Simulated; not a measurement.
All-electron atom: Cu3+ in [Ne] 3s2 3p5 3d9 (not the ground configuration). All-electron calculation, scalar-relativistic Kohn-Sham, PW91, spin-unpolarised, spherical densities, point nucleus. Program: a radial shooting solver on a logarithmic mesh with Libxc functionals.

Unscreened Slater integrals over Kohn-Sham orbitals (eV). Empty in this configuration: 4s.

| integral | value |
|---|---|
| F0(3d,3d) | 29.580 |
| F2(3d,3d) | 13.749 |
| F4(3d,3d) | 8.5659 |
| F0(3d,3p) | 31.299 |
| F2(3d,3p) | 14.831 |
| G1(3d,3p) | 18.293 |
| G3(3d,3p) | 11.134 |
| F0(3d,3s) | 31.876 |
| G2(3d,3s) | 13.908 |
| F0(3d,2p) | 41.149 |
| F2(3d,2p) | 8.1483 |
| G1(3d,2p) | 6.1562 |
| G3(3d,2p) | 3.4995 |
| F0(3d,4s) | 14.858 |
| G2(3d,4s) | 1.7145 |
| F0(3p,3p) | 33.462 |
| F2(3p,3p) | 16.732 |
| F0(3p,3s) | 34.097 |
| G1(3p,3s) | 22.573 |
| F0(3p,2p) | 45.493 |
| F2(3p,2p) | 9.1311 |
| G0(3p,2p) | 3.5284 |
| G2(3p,2p) | 3.7175 |
| F0(3p,4s) | 15.108 |
| G1(3p,4s) | 1.0585 |
| F0(3s,3s) | 34.791 |
| F0(3s,2p) | 46.339 |
| G1(3s,2p) | 3.8108 |
| F0(3s,4s) | 15.168 |
| G0(3s,4s) | 0.76757 |
| F0(2p,2p) | 120.47 |
| F2(2p,2p) | 56.824 |
| F0(2p,4s) | 16.347 |
| G1(2p,4s) | 0.40620 |
| F0(4s,4s) | 11.863 |

Derived for the open shells (J is the average intra-shell exchange parameter used in DFT+U). 3p: J = F2/5 = 3.346 eV. 3d: Racah B = F2/49 - 5 F4/441 = 0.1835 eV, C = 35 F4/441 = 0.6798 eV, C/B = 3.71, F4/F2 = 0.623, J = (F2 + F4)/14 = 1.594 eV.

Run time: the run behind this took 0.09 s on one thread (processor not recorded).
